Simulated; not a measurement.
Species: Cm2+. Configuration: [Rn] 5f8.

All-electron calculation, scalar-relativistic Kohn-Sham, SCAN, spin-polarised, spherical densities, finite nucleus; open shells are filled with parallel spins first (spin-orbit coupling, left out, can overturn this in heavy ions); meta-GGA in the generalised Kohn-Sham scheme; Fermi nuclear charge, rms radius 5.8153 fm. Program: a radial shooting solver on a logarithmic mesh with Libxc functionals.

Energy parts (hartree):
total: -31203.5202
kinetic: 37341.2431
electron-nucleus: -79534.3440
Hartree: 11500.9817
exchange-correlation: -511.4010

Orbitals (lengths in bohr, moments of r in powers of bohr; <r^-3> diverges for s and p1/2):
| orbital | occ. | eigenvalue (hartree) | <r^-3> | <1/r> | <r^4> |
|---|---|---|---|---|---|
| 1s down | 1 | -4735.027 | - | 132.6 | 1.558e-07 |
| 1s up | 1 | -4735.027 | - | 132.6 | 1.558e-07 |
| 2s up | 1 | -901.8625 | - | 31.32 | 0.00002085 |
| 2s down | 1 | -901.8607 | - | 31.32 | 0.00002085 |
| 2p up | 3 | -737.8864 | 57080 | 25.52 | 0.00001986 |
| 2p down | 3 | -737.8849 | 57080 | 25.52 | 0.00001986 |
| 3s up | 1 | -231.7862 | - | 11.50 | 0.0007325 |
| 3s down | 1 | -231.7641 | - | 11.50 | 0.0007324 |
| 3p up | 3 | -186.5600 | 14090 | 9.885 | 0.0009044 |
| 3p down | 3 | -186.5346 | 14090 | 9.886 | 0.0009043 |
| 3d up | 5 | -149.6752 | 1500 | 9.114 | 0.0007047 |
| 3d down | 5 | -149.6525 | 1500 | 9.114 | 0.0007045 |
| 4s up | 1 | -61.18059 | - | 5.028 | 0.01445 |
| 4s down | 1 | -61.16210 | - | 5.027 | 0.01446 |
| 4p up | 3 | -46.38223 | 3791 | 4.381 | 0.02048 |
| 4p down | 3 | -46.36575 | 3790 | 4.381 | 0.02047 |
| 4d up | 5 | -32.28619 | 371.8 | 3.954 | 0.02550 |
| 4d down | 5 | -32.26600 | 371.7 | 3.954 | 0.02546 |
| 4f up | 7 | -17.72740 | 84.45 | 3.611 | 0.02751 |
| 4f down | 7 | -17.69525 | 84.45 | 3.612 | 0.02741 |
| 5s up | 1 | -14.23490 | - | 2.289 | 0.2486 |
| 5s down | 1 | -14.15295 | - | 2.295 | 0.2478 |
| 5p up | 3 | -9.59109 | 929.9 | 1.968 | 0.4112 |
| 5p down | 3 | -9.48590 | 936.2 | 1.973 | 0.4119 |
| 5d up | 5 | -4.88361 | 76.17 | 1.648 | 0.8151 |
| 5d down | 5 | -4.75648 | 76.58 | 1.650 | 0.8281 |
| 6s up | 1 | -2.46682 | - | 0.9676 | 6.226 |
| 6s down | 1 | -2.41234 | - | 0.9586 | 6.493 |
| 6p up | 3 | -1.40294 | 137.6 | 0.7539 | 15.74 |
| 6p down | 3 | -1.34533 | 137.1 | 0.7502 | 16.34 |
| 5f up | 7 | -0.66281 | 8.181 | 1.071 | 8.210 |
| 5f down | 1 | -0.52357 | 7.932 | 1.049 | 11.01 |

The highest occupied level is 5f down at -14.247 eV. The spin density at the nucleus is -25.03 e/bohr^3 (1s 0.14, 2s -4.39, 3s -21.87, 4s 20.29, 5s -62.24, 6s 43.05). Summed over all electrons, <r^2> = 55.31 bohr^2, which gives a Langevin (diamagnetic) susceptibility term of -43.8 x 10^-6 cm^3/mol. Spin moment in Bohr magnetons: 6. The electron density at the nucleus is 9.646e+06 e/bohr^3 (large components only). The density falls to 0.001 e/bohr^3 at r = 3.63 bohr.

Timing: the run behind this took 0.39 s on one thread (processor not recorded).
